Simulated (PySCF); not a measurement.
## Trend along the sixth-period p block: MLi molecules

PBE0 with double-zeta basis sets in PySCF, for the lowest determinant that a PBE0 search found; no spin–orbit coupling. De refers to high-spin ground-configuration atoms. A positive dipole means M(−)Li(+).

```json
{"M": "Tl", "basis": "def2-SVP", "state (unpaired electrons)": "singlet (closed shell)", "Re (Å)": "3.044", "ωe (cm⁻¹)": "254", "De (eV)": "0.87", "μ (D)": "1.51"}
{"M": "Pb", "basis": "cc-pVDZ/cc-pVDZ-PP", "state (unpaired electrons)": "quartet (σ ↑, π ↑↑)", "Re (Å)": "2.646", "ωe (cm⁻¹)": "340", "De (eV)": "1.34", "μ (D)": "5.13"}
{"M": "Bi", "basis": "def2-SVP", "state (unpaired electrons)": "triplet (π ↑↑)", "Re (Å)": "2.689", "ωe (cm⁻¹)": "371", "De (eV)": "1.40", "μ (D)": "6.07"}
{"M": "At", "basis": "cc-pVDZ/cc-pVDZ-PP", "state (unpaired electrons)": "singlet (closed shell)", "Re (Å)": "2.501", "ωe (cm⁻¹)": "464", "De (eV)": "3.38", "μ (D)": "6.89"}
```

(1) By what factor does the harmonic wavenumber vary along the series?

The rows differ in basis set, which adds steps of its own.

The state changes along the series, so neighbouring rows are not always alike in their bonding.

Closed-shell solutions of metal pairs were not tested for spin polarisation, which can lower them a little. These are scalar-relativistic numbers at best; spin–orbit coupling would shift them, the dissociation energy most. States were picked by a PBE0 search and need not be the measured ground states.

## Answers

(1) At PBE0 it runs from 254 cm⁻¹ (LiTl) to 464 cm⁻¹ (LiAt), a factor of 1.83.
